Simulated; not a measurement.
Polarisabilities and homonuclear dispersion coefficients (atomic units). Calculated with a radial shooting solver on a logarithmic mesh with Libxc functionals: scalar-relativistic Kohn-Sham, LDA (Slater exchange, Perdew-Wang correlation), spin-unpolarised, spherical densities, finite nucleus; Fermi nuclear charge, rms radius of each element as measured or else 0.836 A^(1/3) + 0.57 fm. Response by self-consistent Sternheimer equations with the Hartree and adiabatic LDA kernel, the relativistic mass of each level held fixed and spin-orbit coupling left out. "Uncoupled" leaves out the induced potential. Quadrupole and octupole values are given only where no p, d or f shell is open.

species  configuration  alpha1 (bohr^3)  alpha1, uncoupled  alpha2 (bohr^5)  alpha3 (bohr^7)      C6     C8  recommended alpha1
Mg            [Ne] 3s2            71.01              121.3            863.1            16580   618.3  43350        71.2 +/- 0.4
Al+           [Ne] 3s2            23.31              40.06            125.2             1072   115.9   3795                   -
Si2+          [Ne] 3s2            11.21              19.11            35.26            178.2   37.71  747.6                   -
P3+           [Ne] 3s2            6.412              10.83            13.42            45.30   15.84  213.8                   -
S4+           [Ne] 3s2            4.061              6.802            6.084            14.75   7.734  76.16                   -
Cl5+          [Ne] 3s2            2.751              4.572            3.101            5.659   4.181  31.43                   -
Ar6+          [Ne] 3s2            1.957              3.228            1.719            2.444   2.433  14.43                   -
K7+           [Ne] 3s2            1.444              2.366            1.016            1.154   1.498  7.187                   -
Ca8+          [Ne] 3s2            1.097              1.786           0.6312           0.5854  0.9647  3.819                   -

Recommended values: Schwerdtfeger and Nagle, table of static dipole polarisabilities (2023 update), measured or computed.

Timing: 9 timed runs behind this needed 0.14 to 0.15 s of wall time each (median 0.14 s), on one thread (processor not recorded).
